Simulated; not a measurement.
Compare A (`OC(Cl)[SiH2]Cl`) with its isomer B (`C[Si](O)(Cl)Cl`).

Calculated with an electronic-structure code (gas phase, PBE0-D4/def2-TZVP geometries, no zero-point term in ΔE). CBS: MP2 limit from def2 TZ/QZ plus the TZ coupled-cluster correction, frozen cores. Functionals use def2-TZVPP. Each species was taken in one conformer, which may not be the lowest.

Question: Which is lower in electronic energy at CCSD(T)/CBS, and by how much? (Best estimate.)

Answer: The calculation gave: B, by 91.1 kcal/mol.

Question: Give E(B) − E(A) in kcal/mol with ωB97M-V, MP2/def2-TZVPP, r2SCAN-D4, BLYP-D4, CCSD(T)/def2-TZVPP, PBE-D4, LDA (SPW92). (An estimate is asked.)

Answer: Computed: ωB97M-V -90.7, MP2/def2-TZVPP -93.7, r2SCAN-D4 -90.7, BLYP-D4 -85.4, CCSD(T)/def2-TZVPP -90.1, PBE-D4 -84.8, LDA (SPW92) -84.8. None reverses the order clearly.

Question: Does the order hold for the free energy at 298.15 K (harmonic terms from PBE0-D4)? (Estimate.)

Answer: Computed: Yes: G(B) − G(A) = -89.4 kcal/mol, for one conformer each.

Largest T1 diagnostic: 0.011.

Leaving LDA and LC-ωPBE aside and taking each functional with its dispersion term where it has one, the values, not all of them listed here, spread over 8.8 kcal/mol, from B97M-V to revPBE-D4. From BLYP to BHLYP (50 % exact exchange), in def2-TZVPP and without D4, E(B) − E(A) moves by −6.8 kcal/mol.

Wall times of runs on species here (9 atoms): BLYP-D4/def2-TZVPP single point (2 runs), 2.1 to 2.2 s each; LC-wPBE/def2-TZVPP single point (2 runs), 2.7 s each; wB97M-V/def2-TZVPP single point (2 runs), 12 to 14 s each; CCSD(T)/def2-TZVPP single point (2 runs), 2.3 to 2.5 min each. They ran on 4 threads of Arm Neoverse V1. The hosts were shared with other jobs. The program was a development build.
